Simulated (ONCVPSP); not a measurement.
## What one change does to a pseudopotential (actinium (Ac), ONCV)

Ac (Z = 89), optimised norm-conserving Vanderbilt (ONCV), made with ONCVPSP 4.0.1 (PBE, scalar-relativistic). Core [Xe] 4f14 5d10, reference 6s2 6p6 6d1 7s1.5 7p0.5. Waves: 6s+7s: rc 3.00 bohr, ncon 4, nbas 7, qcut 4.4 1/bohr, 2 projectors; 6p+7p: rc 2.80 bohr, ncon 4, nbas 9, qcut 5.6 1/bohr, 2 projectors; 6d: rc 4.00 bohr, ncon 3, nbas 8, qcut 4 1/bohr, 3 projectors, debl 2.4 Ha; f scattering state at 0.05 Ha: rc 3.60 bohr, ncon 3, nbas 8, qcut 3.5 1/bohr, 2 projectors, debl 0.4 Ha. Local part: polynomial inside 2.20 bohr (lpopt 4, dvloc0 -1 Ha). Core correction: Teter function, fcfact 2.5, rcfact 1.75.

In the f channel the program set the typed energies aside and used -0.021, 0.379 Ha.

All-electron outer shells of the reference configuration (PBE, scalar-relativistic, ld1.x):

| shell | level (eV) | outermost node (bohr) | outermost maximum (bohr) |
| --- | --- | --- | --- |
| 5d | -80.80 | 0.45 | 0.86 |
| 6s | -41.26 | 0.84 | 1.45 |
| 6p | -20.78 | 0.95 | 1.75 |
| 7s | -4.34 | 1.90 | 3.71 |
| 6d | -2.74 | 1.17 | 2.62 |
| 7p | -1.49 | 2.39 | 5.20 |

Change: local potential polynomial inside 2.20 bohr (lpopt 4, dvloc0 5.5 Ha).

Cutoffs: the cutoffs (Ha) at which the residual kinetic energy of the hardest occupied pseudo-wave falls to 1 and 0.1 mHa per electron; they do not see the model core or the augmentation charge, which bear on the density cutoff. Errors are all-electron minus pseudo energies relative to the spin-unpolarised reference configuration.

Task: Predict the effect on cutoff, ghosts and configuration errors.

Result: The potential gets neither clearly harder nor softer (8.4 Ha and 11 Ha → 8.4 Ha and 11 Ha); the errors of the 4 common tests hardly move; neither file shows a bound ghost.

| quantity | base | changed |
| --- | --- | --- |
| cutoff, loose | 8.4 Ha | 8.4 Ha |
| cutoff, tight | 11 Ha | 11 Ha |
| bound ghosts | none | none |
| GHOST(+) flags under 300 eV | none | none |
| error for 6s2 6p6 6d1 7s2 7p0, meV [ΔE -1.40 eV] | -1.0 | -1.0 |
| error for 6s2 6p6 6d1 7s1 7p0, meV [ΔE 4.86 eV] | -4.2 | -4.3 |
| error for 6s2 6p6 6d1 7s0 7p0, meV [ΔE 16.11 eV] | -44 | -44 |
| error for 6s2 6p6 6d1 7s1 7p1, meV [ΔE 1.44 eV] | -1.6 | -1.6 |
| s: phases at 3.04 bohr within 0.05 rad from the reference energy up to (Ha; the scan ends near 5) | 2.0 | 2.4 |
| p: phases at 2.85 bohr within 0.05 rad from the reference energy up to (Ha; the scan ends near 5) | 3.6 | 4.4 |
| d: phases at 4.06 bohr within 0.05 rad from the reference energy up to (Ha; the scan ends near 5) | 0.6 | 0.6 |
| f: phases at 3.66 bohr within 0.05 rad from the reference energy up to (Ha; the scan ends near 5) | 1.8 | 1.5 |
| rms error of d²Exc/dni dnj with the model core, mHa | 1.45 | 1.45 |

Of two timed runs behind this, the shorter needed 6.5 s of wall time and the longer 7.1 s, on one thread (processor not recorded).
